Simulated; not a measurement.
Reaction (ligand exchange at a Mo–O bond): `C[O][Mo]([NH2])(=[O])=[O]` + NH₃ → `[NH2][Mo]([NH2])(=[O])=[O]` + CH₃OH

Calculated with an electronic-structure code (gas phase, PBE0-D4/def2-TZVP geometries, no zero-point term in ΔE). CCSD(T)/CBS adds triple-zeta CCSD(T) − MP2 to the extrapolated MP2 energy (def2 sets, frozen cores). This one scheme is used for every species. Elements past krypton have def2 core potentials. For Mo outer-core shells are correlated without core-valence functions, which leaves a few kJ/mol of doubt a bond. One conformer a species, not always the lowest.

`C[O][Mo]([NH2])(=[O])=[O]`:

Cartesian coordinates in Å:
```
C -0.528 -1.360 -1.386
O 0.029 -1.131 -0.115
Mo 0.866 0.355 0.627
N -0.436 1.525 1.435
O 1.636 1.207 -0.603
O 1.941 -0.164 1.812
H -1.576 -1.046 -1.399
H -0.478 -2.430 -1.601
H 0.018 -0.813 -2.162
H -0.818 2.337 0.973
H -0.654 1.521 2.420
```

NH₃:

Z-matrix (Å, degrees):
```
N
H 1 1.013
H 1 1.013 2 107.1
H 1 1.013 2 107.1 3 -114.5
```

`[NH2][Mo]([NH2])(=[O])=[O]`:

```xyz
9

N     0.558   -0.935    1.248
Mo   -0.496   -0.324   -0.251
N     0.131    1.385   -0.899
O    -0.321   -1.443   -1.496
O    -2.081   -0.124    0.279
H     1.352   -1.550    1.163
H     0.311   -0.772    2.212
H     0.792    1.492   -1.653
H    -0.247    2.271   -0.603
```

CH₃OH:

Z-matrix (Å, degrees):
```
C
O 1 1.409
H 1 1.097 2 112.4
H 1 1.090 2 107.0 3 -118.5
H 1 1.097 2 112.4 3 123.0
H 2 0.959 1 108.5 3 -61.6
```

| species | CCSD(T)/CBS(def2) energy (Eh) |
| --- | --- |
| `C[O][Mo]([NH2])(=[O])=[O]` | -389.54961 |
| NH₃ | -56.50880 |
| `[NH2][Mo]([NH2])(=[O])=[O]` | -330.42567 |
| CH₃OH | -115.61712 |

Task: Work out ΔE.

Result: ΔE = (-330.42567) + (-115.61712) − (-389.54961) − (-56.50880) = 0.01562 Eh = +41.0 kJ/mol.

Largest T1 diagnostic among the species: 0.024, so the coupled-cluster value is less sure than usual.

From PBE to PBE0 (25 % exact exchange), in def2-TZVPP and without D4, ΔE moves by −3.8 kJ/mol. In def2-TZVPP, CCSD(T) changes the Hartree–Fock value by +3.9 kJ/mol (the triples alone add +2.6 kJ/mol) and MP2 changes it by +6.1 kJ/mol.

Wall times of runs on species here (4 to 11 atoms): PBE0-D4/def2-TZVPP single point (4 runs), 0.46 to 4 s each; PBE0-D4/def2-TZVP relaxation (4 runs), 2.4 to 34 s each; PBE0-D4/def2-TZVP vibrational analysis (4 runs), 7.5 s to 3.4 min each; CCSD(T)/def2-TZVPP single point (4 runs), 1.6 s to 12 min each. They ran on 2 to 4 threads of various AMD EPYC, Arm Neoverse and Intel Xeon processors (where recorded). Some hosts were shared with other jobs. The program was a development build.
